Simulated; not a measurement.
Results of a calculation; reference values are marked as such.
Q: These are the eigenvalues of the occupied orbitals of an atom or ion with whole-number occupations (hartree). Code: a radial shooting solver on a logarithmic mesh with Libxc functionals. Model: Dirac Kohn-Sham, PBEsol, spin-unpolarised, spherical densities, point nucleus.

1s1/2: -6741.003
2s1/2: -1357.564
2p1/2: -1314.003
2p3/2: -952.8297
3s1/2: -361.3427
3p1/2: -342.0737
3p3/2: -255.0699
3d3/2: -227.8292
3d5/2: -212.7059
4s1/2: -101.8699
4p1/2: -92.87188
4p3/2: -68.27163
4d3/2: -55.10814
4d5/2: -51.08259
4f5/2: -33.77989
4f7/2: -32.60495
5s1/2: -25.75757
5p1/2: -21.86040
5p3/2: -14.92181
5d3/2: -9.48610
5d5/2: -8.50034
6s1/2: -4.39511
6p1/2: -3.05833
5f5/2: -2.16451
5f7/2: -1.96773
6p3/2: -1.70213
7s1/2: -0.31611
6d3/2: -0.29596
6d5/2: -0.20436

Which element is it, and in what charge state? The configuration may be excited. Open shells, if any, fill j = l - 1/2 first.

A: Z = 110, darmstadtium, charge 0: Ds in [Rn] 5f14 6d8 7s2. The list shows which subshells hold electrons but not how many an open one holds; the 1s level, -6741 hartree, gives Z - s = 116.1 by -(Z - s)^2/2, which with screening and relativity narrows Z to a few neighbours, and the depths of the outer levels then fix element, charge and occupations together.

Timing: the run behind this took 0.34 s of wall time on one thread (processor not recorded).
